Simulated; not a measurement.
```yaml
crystal:
  periodic: [false, false, false]
  atoms:
    - {symbol: Si, position_ang: [-2.550321, 0.463788, 0.151312]}
    - {symbol: Si, position_ang: [0.438270, 2.552335, 0.188794]}
    - {symbol: Si, position_ang: [1.641360, -2.343976, -0.264273]}
    - {symbol: C, position_ang: [-0.625263, 0.892909, 0.100592]}
    - {symbol: C, position_ang: [-1.078244, -0.509941, 0.006237]}
    - {symbol: C, position_ang: [1.240920, -0.541850, -0.099321]}
    - {symbol: C, position_ang: [0.849214, 0.887025, 0.080556]}
    - {symbol: C, position_ang: [0.849214, 0.837025, 0.030556]}
basis:
  gaussian: {orbitals: cc-pVDZ}
hamiltonian: {xc: {name: B2GP-PLYP}}
scf: {omitted_lower_state_checks: [starts]}
output: {forces: true}
```

```sh
$ dft run in.yaml --threads 4 --pin off --events-out ev --progress --plain --max-ram 8704MiB
```

Shortened log:

```
Functional definition: B2GP-PLYP
1218 factors; integrals over basis functions are off by at most 7.9e-4 eV
mean field evaluation 1: about -23446.2801 eV, gradient 1.2e2 eV
mean field evaluation 2: about -23448.6579 eV, gradient 1.2e2 eV
mean field evaluation 4: about -23461.8934 eV, gradient 6.6e1 eV
mean field evaluation 8: about -23474.2100 eV, gradient 1.0e0 eV
mean field evaluation 16: about -23474.2913 eV, gradient 3.0e-2 eV
mean field evaluation 32: about -23474.2914 eV, gradient 2.0e-5 eV
a density is far from that of the atoms, so the factors are made again for it
1462 factors; integrals over basis functions are off by at most 3.9e-4 eV
mean field evaluation 64: about -23474.2913 eV, gradient 2.6e-4 eV
mean field evaluation 96: about -23474.2913 eV, gradient 1.3e-4 eV
mean field evaluation 128: about -23474.2913 eV, gradient 8.1e-5 eV
mean field evaluation 160: about -23474.2913 eV, gradient 4.6e-5 eV
mean field evaluation 192: about -23474.2913 eV, gradient 3.4e-5 eV
mean field evaluation 224: about -23474.1747 eV, gradient 2.2e0 eV
mean field -23474.29133760 eV, -862.6642952105 hartree, gradient 5.8e-6 eV, S^2 0.000000; 1 other end points of the search recorded, 0 dependent functions left out; unrestricted orbitals would lower it
20 core orbitals not correlated: weight in the atoms' cores, before any rotation towards them, 0.734 or more for the frozen orbitals, at most 0.031 for the correlated occupied ones
reference -23474.29146726 eV, -862.6642999756 hartree; 16, 16 occupied and 88, 88 virtual orbitals, 1462 factors
second order -26.16953139 eV of doubles, -0.00000000 eV of singles
mean field evaluation 256: about -23474.2913 eV, gradient 5.8e-6 eV
Total energy: -23483.71249856 eV, -863.0105164901 hartree
Atom 0 at    -2.550321     0.463788     0.151312 Å, force    -1.304642     0.828901     0.220404 eV/Å
Atom 1 at     0.438270     2.552335     0.188794 Å, force    -1.853796    -1.696050     0.692661 eV/Å
Atom 2 at     1.641360    -2.343976    -0.264273 Å, force    -1.275858     5.170669     0.566453 eV/Å
Atom 3 at    -0.625263     0.892909     0.100592 Å, force   -11.293758     0.750691     0.979707 eV/Å
Atom 4 at    -1.078244    -0.509941     0.006237 Å, force     6.184888     4.637403     0.354220 eV/Å
Atom 5 at     1.240920    -0.541850    -0.099321 Å, force    -1.013191    -6.665560    -6.775226 eV/Å
Atom 6 at     0.849214     0.887025     0.080556 Å, force   -89.637707 69451.883711 69269.662842 eV/Å
Atom 7 at     0.849214     0.837025     0.030556 Å, force   100.194065 -69454.909765 -69265.701062 eV/Å
Dipole moment:    -0.007330     0.605954     0.065083 e Å
Checks for a lower state left out: starts
```

In this input one atom was put on top of another. Self-consistency was reached. The result belongs to that input, not to the species as meant.

Correlated methods freeze 20 core orbitals. The restricted singlet is unstable: a solution with broken spin symmetry lies lower.

Time and hardware: the run behind this (8 atoms in its input) took 31 s of wall time on 4 threads of Arm Neoverse V1. The host was shared, and the program was a development build.
